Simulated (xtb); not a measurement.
C$_{2}$H$_{2}$Cl$_{2}$, charge +1, doublet, at a GFN2-xTB geometry (a state made from the parent by changing its charge; the spin is typed, not shown lowest).

xtb was given this input:
```
$ xtb mol.xyz --gfn 2 --chrg 1 --uhf 1 --etemp 10000 --json

# file mol.xyz
6

Cl     2.07534641     0.35490021     0.01824010
C      0.58309707    -0.36698332    -0.00102571
C     -0.58309707     0.36698332     0.00102571
Cl    -2.07534641    -0.35490021    -0.01824010
H      0.55808438    -1.45509337    -0.01552916
H     -0.55808438     1.45509337     0.01552916
```

Problem. What does this run give for the partial charges in atom order, total energy (a free energy at this electronic temperature)?

Solution. 
```json
{
  "partial_charges_in_atom_order": "Cl1 0.27, C2 0.05, C3 0.05, Cl4 0.27, H5 0.19, H6 0.19",
  "total energy (a free energy at this electronic temperature)": "-13.9070 Eh"
}
```
